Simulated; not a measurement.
# Molecular dynamics of BCl3H5NO

Input:

```yaml
crystal:
  periodic: [false, false, false]
  atoms:
    - { symbol: B, position_ang: [0.166838, -1.299028, -0.750403] }
    - { symbol: Cl, position_ang: [1.907767, -1.132499, -0.061875] }
    - { symbol: Cl, position_ang: [0.143903, -2.237602, -2.324115] }
    - { symbol: Cl, position_ang: [-0.976837, -1.974768, 0.546767] }
    - { symbol: H, position_ang: [-0.271348, 0.760552, -0.06129] }
    - { symbol: O, position_ang: [-0.32104, 0.092603, -1.027884] }
    - { symbol: H, position_ang: [0.753536, 1.143783, 1.444067] }
    - { symbol: "N", position_ang: [-0.195894, 1.271236, 1.126229] }
    - { symbol: H, position_ang: [0.044343, 0.445606, -1.82928] }
    - { symbol: H, position_ang: [-0.461823, 2.236326, 1.233626] }
    - { symbol: H, position_ang: [-0.789343, 0.693789, 1.704061] }
basis:
  gaussian: { orbitals: def2-SVP }
hamiltonian:
  xc: hf
md:
  timestep: 0.5
  n_steps: 200
  ensemble: nve
  temperature: 300.0
  initial_velocities: maxwell_boltzmann
  seed: 4983
```

Run as:

```bash
$ dft run input.yaml --threads 2 --pin off --max-ram 3072MiB --backend cpu --events-out ev --progress --plain --runs-dir out
```

It starts at the highest image of a converged band. Of that band: The profile has 2 maxima (images 1, 3) with wells between them (image 2): this band takes more than one step, which may be the mechanism or a detour left from its start path. A vibrational analysis at the climbing image gives one clearly imaginary mode, 1108i cm⁻¹: a first-order saddle point.

Output, in part (one step line in 4, the closing report, with atoms numbered from 0):

```
md step     0: t =     0.00 fs  T =   300.0 K  F+E_penalty+E_count = -41769.72708882 eV  E_kin = 0.349002 eV  conserved = -41769.37808682 eV  (35 SCF iters)
md step     4: t =     2.00 fs  T =   234.9 K  F+E_penalty+E_count = -41769.64937549 eV  E_kin = 0.273214 eV  conserved = -41769.37616143 eV  (35 SCF iters)
md step     8: t =     4.00 fs  T =   226.4 K  F+E_penalty+E_count = -41769.64084201 eV  E_kin = 0.263367 eV  conserved = -41769.37747484 eV  (36 SCF iters)
md step    12: t =     6.00 fs  T =   166.1 K  F+E_penalty+E_count = -41769.56946438 eV  E_kin = 0.193225 eV  conserved = -41769.37623975 eV  (36 SCF iters)
md step    16: t =     8.00 fs  T =   190.2 K  F+E_penalty+E_count = -41769.59866466 eV  E_kin = 0.221279 eV  conserved = -41769.37738612 eV  (36 SCF iters)
md step    20: t =    10.00 fs  T =   188.2 K  F+E_penalty+E_count = -41769.59545464 eV  E_kin = 0.218911 eV  conserved = -41769.37654351 eV  (36 SCF iters)
md step    24: t =    12.00 fs  T =   206.5 K  F+E_penalty+E_count = -41769.61742118 eV  E_kin = 0.240268 eV  conserved = -41769.37715363 eV  (36 SCF iters)
md step    28: t =    14.00 fs  T =   197.9 K  F+E_penalty+E_count = -41769.60717676 eV  E_kin = 0.230200 eV  conserved = -41769.37697656 eV  (35 SCF iters)
md step    32: t =    16.00 fs  T =   188.2 K  F+E_penalty+E_count = -41769.59581910 eV  E_kin = 0.218905 eV  conserved = -41769.37691398 eV  (35 SCF iters)
md step    36: t =    18.00 fs  T =   191.0 K  F+E_penalty+E_count = -41769.59906477 eV  E_kin = 0.222194 eV  conserved = -41769.37687078 eV  (37 SCF iters)
md step    40: t =    20.00 fs  T =   196.2 K  F+E_penalty+E_count = -41769.60521123 eV  E_kin = 0.228225 eV  conserved = -41769.37698639 eV  (37 SCF iters)
md step    44: t =    22.00 fs  T =   201.7 K  F+E_penalty+E_count = -41769.61168009 eV  E_kin = 0.234638 eV  conserved = -41769.37704208 eV  (36 SCF iters)
md step    48: t =    24.00 fs  T =   191.8 K  F+E_penalty+E_count = -41769.59997442 eV  E_kin = 0.223104 eV  conserved = -41769.37687047 eV  (37 SCF iters)
md step    52: t =    26.00 fs  T =   196.4 K  F+E_penalty+E_count = -41769.60552653 eV  E_kin = 0.228501 eV  conserved = -41769.37702602 eV  (36 SCF iters)
md step    56: t =    28.00 fs  T =   179.1 K  F+E_penalty+E_count = -41769.58554329 eV  E_kin = 0.208405 eV  conserved = -41769.37713875 eV  (35 SCF iters)
md step    60: t =    30.00 fs  T =   140.1 K  F+E_penalty+E_count = -41769.53953337 eV  E_kin = 0.163023 eV  conserved = -41769.37651027 eV  (36 SCF iters)
md step    64: t =    32.00 fs  T =   160.0 K  F+E_penalty+E_count = -41769.56333686 eV  E_kin = 0.186100 eV  conserved = -41769.37723669 eV  (35 SCF iters)
md step    68: t =    34.00 fs  T =   173.2 K  F+E_penalty+E_count = -41769.57812448 eV  E_kin = 0.201489 eV  conserved = -41769.37663510 eV  (34 SCF iters)
md step    72: t =    36.00 fs  T =   199.9 K  F+E_penalty+E_count = -41769.60996795 eV  E_kin = 0.232508 eV  conserved = -41769.37746035 eV  (36 SCF iters)
md step    76: t =    38.00 fs  T =   175.3 K  F+E_penalty+E_count = -41769.58026795 eV  E_kin = 0.203881 eV  conserved = -41769.37638674 eV  (35 SCF iters)
md step    80: t =    40.00 fs  T =   206.0 K  F+E_penalty+E_count = -41769.61754464 eV  E_kin = 0.239626 eV  conserved = -41769.37791858 eV  (34 SCF iters)
md step    84: t =    42.00 fs  T =   141.5 K  F+E_penalty+E_count = -41769.54043650 eV  E_kin = 0.164579 eV  conserved = -41769.37585761 eV  (34 SCF iters)
md step    88: t =    44.00 fs  T =   186.3 K  F+E_penalty+E_count = -41769.59468511 eV  E_kin = 0.216736 eV  conserved = -41769.37794943 eV  (36 SCF iters)
md step    92: t =    46.00 fs  T =   143.8 K  F+E_penalty+E_count = -41769.54347437 eV  E_kin = 0.167298 eV  conserved = -41769.37617645 eV  (36 SCF iters)
md step    96: t =    48.00 fs  T =   178.4 K  F+E_penalty+E_count = -41769.58514023 eV  E_kin = 0.207588 eV  conserved = -41769.37755175 eV  (35 SCF iters)
md step   100: t =    50.00 fs  T =   163.1 K  F+E_penalty+E_count = -41769.56599080 eV  E_kin = 0.189738 eV  conserved = -41769.37625310 eV  (36 SCF iters)
md step   104: t =    52.00 fs  T =   208.7 K  F+E_penalty+E_count = -41769.62067279 eV  E_kin = 0.242803 eV  conserved = -41769.37786998 eV  (36 SCF iters)
md step   108: t =    54.00 fs  T =   169.7 K  F+E_penalty+E_count = -41769.57352710 eV  E_kin = 0.197373 eV  conserved = -41769.37615370 eV  (36 SCF iters)
md step   112: t =    56.00 fs  T =   213.4 K  F+E_penalty+E_count = -41769.62582159 eV  E_kin = 0.248260 eV  conserved = -41769.37756115 eV  (36 SCF iters)
md step   116: t =    58.00 fs  T =   199.2 K  F+E_penalty+E_count = -41769.60822259 eV  E_kin = 0.231716 eV  conserved = -41769.37650693 eV  (37 SCF iters)
md step   120: t =    60.00 fs  T =   232.2 K  F+E_penalty+E_count = -41769.64732803 eV  E_kin = 0.270166 eV  conserved = -41769.37716220 eV  (36 SCF iters)
md step   124: t =    62.00 fs  T =   249.3 K  F+E_penalty+E_count = -41769.66711504 eV  E_kin = 0.290013 eV  conserved = -41769.37710199 eV  (36 SCF iters)
md step   128: t =    64.00 fs  T =   232.5 K  F+E_penalty+E_count = -41769.64749509 eV  E_kin = 0.270512 eV  conserved = -41769.37698298 eV  (35 SCF iters)
md step   132: t =    66.00 fs  T =   201.3 K  F+E_penalty+E_count = -41769.61120742 eV  E_kin = 0.234217 eV  conserved = -41769.37699013 eV  (37 SCF iters)
md step   136: t =    68.00 fs  T =   161.5 K  F+E_penalty+E_count = -41769.56471380 eV  E_kin = 0.187917 eV  conserved = -41769.37679668 eV  (36 SCF iters)
md step   140: t =    70.00 fs  T =   155.8 K  F+E_penalty+E_count = -41769.55826466 eV  E_kin = 0.181298 eV  conserved = -41769.37696710 eV  (36 SCF iters)
md step   144: t =    72.00 fs  T =   165.6 K  F+E_penalty+E_count = -41769.56936872 eV  E_kin = 0.192615 eV  conserved = -41769.37675352 eV  (36 SCF iters)
md step   148: t =    74.00 fs  T =   193.9 K  F+E_penalty+E_count = -41769.60261596 eV  E_kin = 0.225551 eV  conserved = -41769.37706493 eV  (36 SCF iters)
md step   152: t =    76.00 fs  T =   202.5 K  F+E_penalty+E_count = -41769.61254255 eV  E_kin = 0.235518 eV  conserved = -41769.37702406 eV  (37 SCF iters)
md step   156: t =    78.00 fs  T =   209.7 K  F+E_penalty+E_count = -41769.62101486 eV  E_kin = 0.243931 eV  conserved = -41769.37708411 eV  (37 SCF iters)
md step   160: t =    80.00 fs  T =   195.4 K  F+E_penalty+E_count = -41769.60407626 eV  E_kin = 0.227278 eV  conserved = -41769.37679800 eV  (37 SCF iters)
md step   164: t =    82.00 fs  T =   199.9 K  F+E_penalty+E_count = -41769.60944771 eV  E_kin = 0.232517 eV  conserved = -41769.37693112 eV  (35 SCF iters)
md step   168: t =    84.00 fs  T =   200.7 K  F+E_penalty+E_count = -41769.61083247 eV  E_kin = 0.233488 eV  conserved = -41769.37734478 eV  (37 SCF iters)
md step   172: t =    86.00 fs  T =   177.8 K  F+E_penalty+E_count = -41769.58318654 eV  E_kin = 0.206825 eV  conserved = -41769.37636125 eV  (36 SCF iters)
md step   176: t =    88.00 fs  T =   218.1 K  F+E_penalty+E_count = -41769.63140506 eV  E_kin = 0.253774 eV  conserved = -41769.37763133 eV  (36 SCF iters)
md step   180: t =    90.00 fs  T =   188.0 K  F+E_penalty+E_count = -41769.59499520 eV  E_kin = 0.218679 eV  conserved = -41769.37631586 eV  (35 SCF iters)
md step   184: t =    92.00 fs  T =   224.5 K  F+E_penalty+E_count = -41769.63885546 eV  E_kin = 0.261175 eV  conserved = -41769.37768068 eV  (36 SCF iters)
md step   188: t =    94.00 fs  T =   188.5 K  F+E_penalty+E_count = -41769.59565547 eV  E_kin = 0.219235 eV  conserved = -41769.37642009 eV  (36 SCF iters)
md step   192: t =    96.00 fs  T =   203.3 K  F+E_penalty+E_count = -41769.61379706 eV  E_kin = 0.236459 eV  conserved = -41769.37733837 eV  (37 SCF iters)
md step   196: t =    98.00 fs  T =   187.7 K  F+E_penalty+E_count = -41769.59481980 eV  E_kin = 0.218401 eV  conserved = -41769.37641842 eV  (34 SCF iters)
md step   200: t =   100.00 fs  T =   224.8 K  F+E_penalty+E_count = -41769.63913813 eV  E_kin = 0.261470 eV  conserved = -41769.37766847 eV  (36 SCF iters)
Total energy: -41769.63913813 eV, -1535.0059258481 hartree
Atom 0 at     0.189595    -1.349409    -0.766139 Å, force    -0.084245    -0.166073     0.141280 eV/Å
Atom 1 at     1.912700    -1.065753    -0.147210 Å, force    -0.061520    -0.073431     0.116593 eV/Å
Atom 2 at     0.169682    -2.340484    -2.296484 Å, force    -0.019621     0.399729    -0.111642 eV/Å
Atom 3 at    -0.999492    -1.988812     0.468774 Å, force     0.054164    -0.068830     0.355554 eV/Å
Atom 4 at    -0.514510     0.626781    -0.189282 Å, force     0.593395    -0.518052    -0.561192 eV/Å
Atom 5 at    -0.360851     0.101817    -1.039983 Å, force    -0.638273     0.116630     0.840799 eV/Å
Atom 6 at    -0.656292     0.693173     1.975600 Å, force     0.407927     0.240620    -0.067272 eV/Å
Atom 7 at    -0.184868     1.400521     1.419474 Å, force    -0.757395    -0.466377    -0.276288 eV/Å
Atom 8 at     0.254481     0.593331    -1.551239 Å, force     0.462180     0.437493    -0.550527 eV/Å
Atom 9 at     0.779208     1.454223     1.700543 Å, force    -0.016709    -0.094102     0.023807 eV/Å
Atom 10 at    -0.636248     2.274839     1.613766 Å, force     0.060097     0.192393     0.088888 eV/Å
Dipole moment:    -0.168577     1.501823     0.464048 e Å
```

All steps were run. The conserved energy stayed within 0.21 meV per atom of its start (net change 0.038 meV per atom), so the integration is sound. A run of 0.1 ps of so small a system gives no equilibrium averages. The orbitals stay closed-shell, which can raise the energy where a bond breaks towards radicals; this wasn't checked here.

Between its relaxed ends the band would form Cl2–H7, H5–N8 and break B1–Cl2, H5–O6, H7–N8. These pairs go: Cl2–H7 2.96 → 3.77 Å, H5–N8 1.29 → 1.82 Å, B1–Cl2 1.88 → 1.85 Å, H5–O6 1.18 → 1.01 Å, H7–N8 1.01 → 1.02 Å. In the last frame they stand as before the step (other bonds may differ from the relaxed reactants and products). It ends as BCl3H2O + H3N. Pairs count as bonded within 1.25 times the sum of covalent radii (0.12 Å more for H–H).

Last frame:

```xyz
11
Properties=species:S:1:pos:R:3
B 0.190 -1.349 -0.766
Cl 1.913 -1.066 -0.147
Cl 0.170 -2.341 -2.296
Cl -1.000 -1.989 0.469
H -0.514 0.627 -0.189
O -0.361 0.102 -1.040
H -0.656 0.693 1.976
N -0.185 1.401 1.419
H 0.255 0.593 -1.551
H 0.779 1.454 1.700
H -0.636 2.275 1.614
```

The run took 5.8 min on 2 threads of AMD EPYC 7B13 (Zen 3) (shared host), peak memory 0.31 GiB.
